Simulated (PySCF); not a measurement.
Isomers of C8H10N2Si.

All values: CAM-B3LYP/def2-SVPD (PySCF) at PBE0-D3(BJ)/def2-SVP geometries, gas phase, one conformer each. Core orbitals are frozen in the response; Δα² is half the sum of the squared differences of the principal polarisabilities.

Question: Rank by polarisability anisotropy Δα, highest first.
A. `[SiH3:1][CH2:2][c:3]1[cH:4][n:5]2[cH:6][cH:7][cH:8][cH:9][c:10]2[n:11]1` with Si1–C2–C3–C4 96°
B. `[N:1]#[C:2][C:3]1([SiH2:4][n:5]2[cH:6][cH:7][cH:8][cH:9]2)[CH2:10][CH2:11]1` with C2–C3–Si4–N5 70°, C3–Si4–N5–C6 97°
C. `C=C(C)C#CC1=NC=CN1[SiH3]`
D. `[CH:1]#[C:2][CH2:3][C:4](=[CH2:5])[c:6]1[cH:7][n:8][cH:9][n:10]1[SiH3:11]` with C2–C3–C4–C5 -117°, C3–C4–C6–C7 28°
E. `[CH:1]#[C:2][c:3]1[cH:4][n:5]([SiH2:6][CH:7]2[CH2:8][CH2:9]2)[cH:10][n:11]1` with C4–N5–Si6–C7 -159°, N5–Si6–C7–C8 -151°

Answer: C (17.07 Å³), A (14.25 Å³), E (13.98 Å³), B (5.62 Å³), D (5.04 Å³).

Question: Rank by dipole moment, highest first.
A. `[CH:1]#[C:2][c:3]1[cH:4][n:5]([SiH2:6][CH:7]2[CH2:8][CH2:9]2)[cH:10][n:11]1` with C4–N5–Si6–C7 -159°, N5–Si6–C7–C8 -151°
B. `C(#Cc1nccn1[SiH3])C(C)=C`
C. `[N:1]#[C:2][C:3]1([SiH2:4][n:5]2[cH:6][cH:7][cH:8][cH:9]2)[CH2:10][CH2:11]1` with C2–C3–Si4–N5 70°, C3–Si4–N5–C6 97°

Answer: A (4.97 D), C (4.48 D), B (3.27 D).

Question: Rank by HOMO–LUMO gap, highest first.
A. `[SiH3:1][CH2:2][c:3]1[cH:4][n:5]2[cH:6][cH:7][cH:8][cH:9][c:10]2[n:11]1` with Si1–C2–C3–C4 96°
B. `[CH:1]#[C:2][c:3]1[cH:4][n:5]([SiH2:6][CH:7]2[CH2:8][CH2:9]2)[cH:10][n:11]1` with C4–N5–Si6–C7 -159°, N5–Si6–C7–C8 -151°
C. `[CH:1]#[C:2][CH2:3][C:4](=[CH2:5])[c:6]1[cH:7][n:8][cH:9][n:10]1[SiH3:11]` with C2–C3–C4–C5 -117°, C3–C4–C6–C7 28°
D. `C=C(C)C#Cc1nccn1[SiH3]`
E. `[N:1]#[C:2][C:3]1([SiH2:4][n:5]2[cH:6][cH:7][cH:8][cH:9]2)[CH2:10][CH2:11]1` with C2–C3–Si4–N5 70°, C3–Si4–N5–C6 97°

Answer: E (8.54 eV), B (8.41 eV), C (7.72 eV), A (7.23 eV), D (6.96 eV).

All values together:

```
                 SMILES  μ (D)  HOMO (eV)  LUMO (eV)  α (Å³)  Δα (Å³)
 C=C(C)C#Cc1nccn1[SiH3]   3.27      -7.35      -0.40   21.66    17.07
C#Cc1cn([SiH2]C2CC2)cn1   4.97      -7.60       0.81   19.52    13.98
   [SiH3]Cc1cn2ccccc2n1   3.26      -7.30      -0.07   20.58    14.25
N#CC1([SiH2]n2cccc2)CC1   4.48      -7.63       0.90   18.14     5.62
 C#CCC(=C)c1cncn1[SiH3]   3.22      -7.62       0.10   19.27     5.04
```

Conformers: `[CH:1]#[C:2][c:3]1[cH:4][n:5]([SiH2:6][CH:7]2[CH2:8][CH2:9]2)[cH:10][n:11]1` with C4–N5–Si6–C7 -159°, N5–Si6–C7–C8 -151°; `[SiH3:1][CH2:2][c:3]1[cH:4][n:5]2[cH:6][cH:7][cH:8][cH:9][c:10]2[n:11]1` with Si1–C2–C3–C4 96°; `[N:1]#[C:2][C:3]1([SiH2:4][n:5]2[cH:6][cH:7][cH:8][cH:9]2)[CH2:10][CH2:11]1` with C2–C3–Si4–N5 70°, C3–Si4–N5–C6 97°; `[CH:1]#[C:2][CH2:3][C:4](=[CH2:5])[c:6]1[cH:7][n:8][cH:9][n:10]1[SiH3:11]` with C2–C3–C4–C5 -117°, C3–C4–C6–C7 28°.

Timing: 5 timed runs behind this (TDDFT CAM-B3LYP/def2-SVPD; inputs of 21 atoms) took 2 to 5.1 min of wall time each (median 2.3 min), on one thread of Arm Neoverse N1 or Arm Neoverse V2. The hosts were shared, so the times are rough.
